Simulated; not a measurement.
Results of a calculation; reference values are marked as such.
All-electron atom: Tl4+ in [Kr] 4d10 4f14 5s1 5p6 5d9 6p1 (not the ground configuration). Level of theory: Dirac Kohn-Sham, exchange-only PBE, spin-unpolarised, spherical densities, finite nucleus; open shells fill j = l - 1/2 first; Fermi nuclear charge, rms radius 5.4759 fm (a radial shooting solver on a logarithmic mesh with Libxc functionals).

Radial electron density D(r) = 4 pi r^2 rho(r):

```
   r/bohr * D(r) (the largest magnitude, 151, reaches the edge; | marks zero)
 0.002772 |                *
 0.003227 |                   *
 0.003756 |                       *
 0.004338 |                          *
  0.00505 |                              *
 0.005879 |                                  *
 0.006844 |                                     *
 0.007904 |                                        *
 0.009202 |                                         *
  0.01071 |                                          *
  0.01247 |                                          *
   0.0144 |                                         *
  0.01677 |                                       *
  0.01952 |                                     *
  0.02272 |                                     *
  0.02624 |                                       *
  0.03055 |                                          *
  0.03557 |                                               *
  0.04108 |                                                   *
  0.04782 |                                                      *
  0.05567 |                                                     *
  0.06481 |                                                  *
  0.07485 |                                             *
  0.08713 |                                           *
   0.1014 |                                            *
   0.1181 |                                                *
   0.1364 |                                                   *
   0.1588 |                                                 *
   0.1848 |                                         *
   0.2135 |                                 *
   0.2485 |                            *
   0.2893 |                              *
   0.3368 |                                 *
   0.3889 |                                 *
   0.4528 |                           *
   0.5271 |                   *
   0.6137 |             *
   0.7087 |         *
    0.825 |        *
   0.9605 |       *
    1.118 |     *
    1.291 |    *
    1.503 |  *
     1.75 | *
    2.021 |*
    2.353 *
    2.739 *
    3.189 *
    3.683 *
    4.287 *
    4.991 *
    5.811 *
```

D(r) has 4 maxima, at r = 0.0110, 0.0502, 0.140, 0.359 bohr, and minima at 0.0217, 0.0900, 0.257 bohr, inside which lie 2.04, 11.09, 30.15 electrons.

Time and hardware: the calculation behind this needed 0.17 s of wall time on one thread of Arm Neoverse V2. The host was shared with other jobs.
